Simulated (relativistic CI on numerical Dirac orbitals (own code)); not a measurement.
Ds LXXXIII: computed level list

Computed by Dirac-Coulomb-Breit CI, KLI orbitals optimised for each configuration, model QED, unscaled Slater integrals (own radial code, finite nucleus).

Configurations in the expansion (outside the closed core [Ne] 3s2): 3p6 3d10, 3p6 3d9 4s, 3p6 3d9 4p, 3p6 3d9 4d, 3p5 3d10 4s, 3p6 3d9 4f, 3p6 3d8 4s2, 3p5 3d10 4p, 3p6 3d8 4s 4p, 3p6 3d8 4s 4d, 3p6 3d9 5s, 3p6 3d8 4p2, 3p5 3d10 4d, 3p5 3d9 4s2, 3p6 3d9 5p, 3p5 3d10 4f. Levels of other configurations are missing.

| No. | Configuration | Term | J | E (Ry) | % | Next component (%) | Landé g | jj configuration (%) |
| --- | --- | --- | --- | --- | --- | --- | --- | --- |
| 1 | 3p6 3d10 | 1S | 0 | 0.000 | 100 |  |  | closed (100) |
| 2 | 3p6 3d9 4s | 3D | 3 | 281.755 | 100 |  | 1.307 | 3d5/2^5 4s (100) |
| 3 | 3p6 3d9 4s | 1D | 2 | 282.039 | 59 | 41 3D | 1.039 | 3d5/2^5 4s (100) |
| 4 | 3p6 3d9 4p | 3P° | 2 | 296.400 | 49 | 35 3D° | 1.264 | 3d5/2^5 4p1/2 (100) |
| 5 | 3p6 3d9 4p | 3F° | 3 | 296.497 | 45 | 33 1F° | 1.084 | 3d5/2^5 4p1/2 (100) |
| 6 | 3p6 3d9 4s | 3D | 1 | 313.899 | 100 |  | 0.466 | 3d3/2^3 3d5/2^6 4s (100) |
| 7 | 3p6 3d9 4s | 3D | 2 | 314.041 | 59 | 41 1D | 1.071 | 3d3/2^3 3d5/2^6 4s (100) |
| 8 | 3p6 3d9 4p | 3F° | 2 | 328.447 | 75 | 19 1D° | 0.737 | 3d3/2^3 3d5/2^6 4p1/2 (100) |
| 9 | 3p6 3d9 4p | 3D° | 1 | 328.996 | 50 | 33 1P° | 0.804 | 3d3/2^3 3d5/2^6 4p1/2 (100) |
| 10 | 3p5 3d10 4s | 3P° | 2 | 361.224 | 38 | 30 3p6 3d9 4p 1D° | 1.289 | 3d5/2^5 4p3/2 (62) |
| 11 | 3p6 3d9 4p | 1P° | 1 | 361.321 | 39 | 23 3p5 3d10 4s 1P° | 1.098 | 3d5/2^5 4p3/2 (65) |
| 12 | 3p6 3d9 4p | 3F° | 4 | 361.909 | 100 |  | 1.227 | 3d5/2^5 4p3/2 (100) |
| 13 | 3p6 3d9 4p | 3D° | 3 | 362.590 | 71 | 27 1F° | 1.216 | 3d5/2^5 4p3/2 (100) |
| 14 | 3p5 3d10 4s | 3P° | 2 | 363.870 | 62 | 17 3p6 3d9 4p 1D° | 1.365 | 3p3/2^3 4s (62) |
| 15 | 3p5 3d10 4s | 1P° | 1 | 364.431 | 44 | 22 3P° | 1.107 | 3p3/2^3 4s (65) |
| 16 | 3p5 3d10 4p | 3P | 1 | 376.644 | 42 | 26 3S | 1.485 | 3p3/2^3 4p1/2 (85) |
| 17 | 3p5 3d10 4p | 3D | 2 | 377.326 | 47 | 31 1D | 1.140 | 3p3/2^3 4p1/2 (93) |
| 18 | 3p6 3d9 4d | 3G | 4 | 381.885 | 50 | 40 1G | 1.025 | 3d5/2^5 4d3/2 (100) |
| 19 | 3p6 3d9 4d | 3P | 1 | 382.412 | 42 | 29 3S | 1.481 | 3d5/2^5 4d3/2 (85) |
| 20 | 3p6 3d9 4d | 3F | 3 | 382.441 | 50 | 23 1F | 1.061 | 3d5/2^5 4d3/2 (100) |
| 21 | 3p6 3d9 4d | 3D | 2 | 382.545 | 47 | 25 3P | 1.148 | 3d5/2^5 4d3/2 (93) |
| 22 | 3p6 3d9 4d | 1P | 1 | 393.563 | 56 | 27 3S | 1.164 | 3d5/2^5 4d5/2 (100) |
| 23 | 3p6 3d9 4p | 3P° | 0 | 393.728 | 100 |  |  | 3d3/2^3 3d5/2^6 4p3/2 (100) |
| 24 | 3p6 3d9 4d | 3G | 5 | 393.745 | 100 |  | 1.179 | 3d5/2^5 4d5/2 (100) |
| 25 | 3p6 3d9 4p | 3F° | 3 | 394.227 | 53 | 40 1F° | 1.044 | 3d3/2^3 3d5/2^6 4p3/2 (100) |
| 26 | 3p6 3d9 4p | 3P° | 1 | 394.237 | 52 | 41 3D° | 1.032 | 3d3/2^3 3d5/2^6 4p3/2 (100) |
| 27 | 3p6 3d9 4d | 3D | 3 | 394.320 | 61 | 36 1F | 1.178 | 3d5/2^5 4d5/2 (100) |
| 28 | 3p6 3d9 4d | 1D | 2 | 394.506 | 48 | 44 3P | 1.174 | 3d5/2^5 4d5/2 (100) |
| 29 | 3p6 3d9 4d | 3F | 4 | 394.553 | 80 | 20 1G | 1.180 | 3d5/2^5 4d5/2 (100) |
| 30 | 3p6 3d9 4p | 3D° | 2 | 394.609 | 53 | 20 1D° | 1.044 | 3d3/2^3 3d5/2^6 4p3/2 (100) |

Energies count from the lowest computed level; ° marks odd parity. Filled j subshells are mostly left out of the jj labels.

The mean weight of the leading LS term, summed over parents, in these 30 levels is 62 %, and that of the leading jj configuration (from the same eigenvectors) 94 %, so jj coupling describes them better and the LS labels are nominal.

At this charge energies of transitions that change n are usually good to better than 1 %, and those within a shell (Δn = 0) to a few per cent.

LS names give the leading component of a level, which can be under half, so a name can repeat, a term be missing and a line seem to break the LS rules.

The run behind this took 1.6 s of wall time on one thread (processor not recorded).
